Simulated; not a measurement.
Reactions of `C[SiH](N)[GeH3]`.

Gas-phase electronic energies from the program, PBE0-D4/def2-TZVP geometries. CCSD(T)/CBS adds triple-zeta CCSD(T) − MP2 to the extrapolated MP2 energy (def2 sets, frozen cores). This one scheme is used for every species. DFT in def2-TZVPP. Triplets are unrestricted, without spin–orbit coupling. For Ge outer-core shells are correlated without core-valence functions, which leaves a few kJ/mol of doubt a bond. Scalar relativity is left out up to krypton. One conformer a species, not always the lowest.

```json
{"reaction": "`C[SiH](N)[GeH3]` → `[NH2][GeH3]` + `C[SiH]`", "B2PLYP (kcal/mol)": "69.4", "ωB97X-V (kcal/mol)": "73.2", "PBE-D4 (kcal/mol)": "73.2"}
{"reaction": "`C[SiH](N)[GeH3]` + `[AlH3]` → `C[SiH](N)[AlH2]` + GeH₄", "B2PLYP (kcal/mol)": "5.2", "ωB97X-V (kcal/mol)": "4.9", "PBE-D4 (kcal/mol)": "4.3"}
{"reaction": "`C[SiH](N)[GeH3]` → `[CH2]` (triplet) + `N[SiH2][GeH3]`", "B2PLYP (kcal/mol)": "112.5", "ωB97X-V (kcal/mol)": "117.0", "PBE-D4 (kcal/mol)": "116.9"}
{"reaction": "`C[SiH](N)[GeH3]` + `O[SiH2]S` → `S[SiH2][O][GeH3]` + `C[SiH2]N`", "B2PLYP (kcal/mol)": "-6.8", "ωB97X-V (kcal/mol)": "-6.5", "PBE-D4 (kcal/mol)": "-1.1"}
{"reaction": "`C[SiH](N)[GeH3]` + CH₄ → `C[SiH](C)[GeH3]` + NH₃", "B2PLYP (kcal/mol)": "12.9", "ωB97X-V (kcal/mol)": "12.0", "PBE-D4 (kcal/mol)": "11.1"}
{"reaction": "`C[SiH](N)[GeH3]` + `C#N` → `C[SiH]([GeH3])C#N` + NH₃", "B2PLYP (kcal/mol)": "-1.0", "ωB97X-V (kcal/mol)": "-0.9", "PBE-D4 (kcal/mol)": "-1.8"}
{"reaction": "`C[SiH](N)[GeH3]` + `C1C[SiH2]1` → `[GeH3][CH]1C[SiH2]1` + `C[SiH2]N`", "B2PLYP (kcal/mol)": "4.1", "ωB97X-V (kcal/mol)": "4.2", "PBE-D4 (kcal/mol)": "7.3"}
{"reaction": "`C[SiH](N)[GeH3]` → `[CH3][GeH2][NH][SiH3]`", "B2PLYP (kcal/mol)": "2.8", "ωB97X-V (kcal/mol)": "3.3", "PBE-D4 (kcal/mol)": "8.0"}
{"reaction": "`C[SiH](N)[GeH3]` → `C[NH][GeH2][SiH3]`", "B2PLYP (kcal/mol)": "31.0", "ωB97X-V (kcal/mol)": "30.4", "PBE-D4 (kcal/mol)": "30.6"}
{"reaction": "`C[SiH](N)[GeH3]` → `N[CH2][GeH2][SiH3]`", "B2PLYP (kcal/mol)": "35.2", "ωB97X-V (kcal/mol)": "34.1", "PBE-D4 (kcal/mol)": "33.7"}
```

(1) Give the CCSD(T)/CBS values in the same order. (Best estimate.)

Largest T1 diagnostic: 0.014, for `C#N`.

Results:

(1) The program gave: 71.6, 5.6, 115.1, -5.5, 11.8, -0.8, 3.3, 3.0, 31.5, 35.1 kcal/mol.

Wall-clock times of runs on species here (3 to 14 atoms): PBE-D4/def2-TZVPP single point (21 runs), 0.3 to 3.9 s each on 2 to 4 threads, plus one NVIDIA H100 GPU for one of the runs; wB97X-V/def2-TZVPP single point (21 runs), 0.75 to 13 s each on 2 to 4 threads, plus one NVIDIA H100 GPU for one of the runs; PBE0-D4/def2-TZVP relaxation (21 runs), 0.85 to 94 s each on 2 to 4 threads, plus one NVIDIA H100 GPU for one of the runs; PBE0-D4/def2-TZVP vibrational analysis (17 runs), 1.7 s to 5.5 min each on 2 to 4 threads. They ran on various AMD EPYC, Arm Neoverse and Intel Xeon processors (where recorded). Some hosts and some GPUs were shared, so the times are rough. The program was a development build.
